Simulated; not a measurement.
input.yaml

```yaml
crystal:
  periodic: [false, false, false]
  atoms:
    - { symbol: Ge, position_ang: [0.139098, -0.268888, -0.054789] }
    - { symbol: H, position_ang: [0.866754, 0.381338, 1.444636] }
    - { symbol: Cl, position_ang: [1.862282, 0.400882, -1.135077] }
    - { symbol: H, position_ang: [-1.081231, 0.616832, -0.039445] }
    - { symbol: F, position_ang: [-0.269347, -1.628155, -1.016719] }
    - { symbol: F, position_ang: [0.068738, -1.496914, 1.480149] }
    - { symbol: H, position_ang: [0.574208, -0.523095, 1.788046] }
basis:
  gaussian: { orbitals: def2-SVP }
hamiltonian:
  xc: hf
md:
  timestep: 0.5
  n_steps: 200
  ensemble: nve
  temperature: 100.0
  initial_velocities: maxwell_boltzmann
  seed: 2533
```

Command:

```bash
$ dft run input.yaml --threads 1 --pin off --max-ram 2048MiB --backend cpu --events-out ev --progress --plain --runs-dir out
```

Hardware: 1 thread of Arm Neoverse V1, on a shared host.

**Question.** Roughly how long does this run take, and how much memory?

**Answer.** 6.5 min, with a peak of 0.18 GiB, for 201 ionic steps.
